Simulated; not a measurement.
The table gives one normalised radial function P(r) = r R(r) (large component) of Rn8+ in [Kr] 4d10 4f14 5s2 5p(1/2: 2, 3/2: 3) 5d10 6s1 (r in bohr). Method: Dirac Kohn-Sham, PBE, spin-unpolarised, spherical densities, finite nucleus; Fermi nuclear charge, rms radius 5.6915 fm; computed with a radial shooting solver on a logarithmic mesh with Libxc functionals.

r	P
0.002114	0.1831
0.003256	0.2253
0.005016	0.2550
0.007726	0.2461
0.0119	0.1605
0.01819	-0.0262
0.02801	-0.2778
0.04315	-0.3885
0.06646	-0.0766
0.1024	0.4815
0.1577	0.3144
0.241	-0.6442
0.3712	-0.3989
0.5717	1.0943
0.8806	1.1960
1.356	0.3414
2.073	0.0256
3.193	0.0003
4.918	0.0000

Which n and l does it have? It may be an empty orbital.

Answer. n = 5, l = 0: the number of nodes gives n - l - 1 = 4, the rise at small r points to l (this Dirac orbital starts outside the nucleus as r^gamma with gamma = sqrt((l + 1)^2 - (Z/c)^2) = 0.78; the j = 1/2 orbital of l + 1 starts with the same power, but with a smaller coefficient, and then steepens), and the extent must fit the shell. The curve is that of 5s1/2. 5s1/2: eigenvalue -310.47 eV, 4 radial nodes at r = 0.0173, 0.0705, 0.182, 0.418 bohr, <r> = 0.764 bohr, 90 % of the charge inside 1.08 bohr.

Run time: the run behind this took 0.12 s of wall time on one thread (processor not recorded).
